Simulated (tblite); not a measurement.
Compound: C6H4NOS (doublet state).
SMILES with atom numbers: `[CH:1]#[C:2][C@@H:3]1[CH:4][C@@H:5]([C:6]#[N:7])[S@:8]1=[O:9]` (hydrogens: H10 on C1; H11 on C3; H12 on C4; H13 on C5)

Cartesian coordinates in Å at the GFN2-xTB level; atoms count from 1:
```
atom  x, y, z in Å
C1     3.1637   -0.3428   -0.2631
C2     1.9738   -0.2369   -0.3673
C3     0.5545   -0.1162   -0.4265
C4    -0.0810    1.0561    0.1863
C5    -1.3682    0.5115    0.6666
C6    -2.4005    0.4232   -0.3179
N7    -3.2042    0.3470   -1.1280
S8    -0.5012   -1.2221    0.7895
O9    -1.2167   -2.2690    0.0947
H10    4.2068   -0.4338   -0.1996
H11    0.1557   -0.4041   -1.4045
H12    0.4745    1.7872    0.7451
H13   -1.7617    0.9004    1.6071
```

Level: GFN2-xTB in tblite, geometry and Hessian alike; calculated harmonic values, unscaled, isolated species. Against measured fundamentals such values can be off by several per cent, at times by over 20. One conformer, not necessarily the lowest. Open shells enter through the occupations alone, without spin polarisation, and single modes of such species can be off by tens of per cent.

Harmonic wavenumbers (cm⁻¹): 62.1, 97.1, 118.5, 149.2, 214.3, 242.0, 308.4, 324.3, 397.9, 454.0, 470.5, 499.7, 549.2, 608.2, 637.8, 669.8, 694.1, 915.1, 934.6, 982.3, 1028.1, 1093.3, 1129.3, 1173.0, 1187.1, 1237.9, 1295.4, 2265.2, 2386.8, 2902.5, 2960.3, 3128.9, 3397.1.

A = 2663, B = 1043, C = 869.1 MHz; mass 138.001 u (most abundant isotopes); point group C1, symmetry number 1; spin multiplicity 2.

Q: What is the zero-point energy?

A: Half the sum of the wavenumbers: 17257 cm⁻¹ = 49.34 kcal/mol.

Q: What is S at 273.15 K and 1 bar for an ideal gas of classical rigid rotors and harmonic oscillators?

A: Translation 40.27, rotation 29.02, vibration 23.69, spin (R ln 2) 1.38: S = 94.4 cal/(mol K).

Q: And Cp and H(273.15 K) − H(0)?

A: Cp = 33.89 cal/(mol K), of which vibrations give 25.94 (their classical limit is 33 R = 65.6); H(273.15 K) − H(0) = 5.75 kcal/mol without the zero-point energy, 3.58 from vibrations.

Q: How do the functions run with temperature in this model?

A: 
```
 T (K)  S (cal/(mol K))  Cp (cal/(mol K))  H − H(0) (kcal/mol)  G − H(0) (kcal/mol)  ln q(vib)
    50             59.2              12.2                 0.47                -2.49       0.30
   100             69.4              17.7                 1.22                -5.72       1.24
298.15             97.4              35.8                 6.63               -22.42       5.93
373.15            106.0              40.9                 9.51               -30.05       7.72
   500            118.9              47.4                15.14               -44.34      10.65
   750            139.9              55.5                28.09               -76.80      15.93
  1000            156.5              60.4                42.63              -113.92      20.58
```

q(vib) and H(0) count from the zero-point level.

Q: What must be added to the electronic energy to get the Gibbs energy at 273.15 K and 1 bar?

A: ZPE + [H(273.15 K) − H(0)] − T·S = 49.34 + 5.75 − 25.77 = 29.32 kcal/mol.

Q: Which modes carry the vibrational entropy at 273.15 K?

A: 62.1 cm⁻¹: 4.22; 97.1 cm⁻¹: 3.34; 118.5 cm⁻¹: 2.96; 149.2 cm⁻¹: 2.52; 214.3 cm⁻¹: 1.85; 242.0 cm⁻¹: 1.63 cal/(mol K); the other 27 give 7.18 together.

Hindered rotation and anharmonicity are outside this model. Other conformers, if any are populated, would add a mixing term that is left out. The structure is chiral; the term R ln 2 for an equal mix with its mirror image is left out.

The GFN2-xTB harmonic vibrations run behind this (13 atoms in its input) took 0.35 s (wall time) on one thread of Arm Neoverse V2. The host was shared, so the time is rough.
